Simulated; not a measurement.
Results of a calculation; reference values are marked as such.
Q: Coherent X-ray form factor from a spherical all-electron density. Code: a radial shooting solver on a logarithmic mesh with Libxc functionals. Model: Dirac Kohn-Sham, PBE, spin-unpolarised, spherical densities, finite nucleus; Fermi nuclear charge, rms radius of each element as measured or else 0.836 A^(1/3) + 0.57 fm.

sin(theta)/lambda (1/angstrom)  f0 (electrons)
0.05                                    95.769
0.1                                     92.550
0.15                                    88.232
0.2                                     83.474
0.25                                    78.661
0.3                                     74.033
0.4                                     65.810
0.5                                     59.066
0.6                                     53.515
0.8                                     44.850
1                                       38.356
1.25                                    32.113
1.5                                     27.092
2                                       19.678

The species is in the configuration that NIST lists as its ground one. Which atom or ion scatters so?

A: The californium ion Cf+, [Rn] 5f10 7s1. Extrapolating in s^2 from the first two rows gives f0(0) = 96.8, near the electron count 97; among species with that count, the fall with angle is slower the higher Z, and the table is that of Z = 98; from so few rows the species is fixed only to a neighbour or two.

The run behind this took 0.19 s on one thread (processor not recorded).
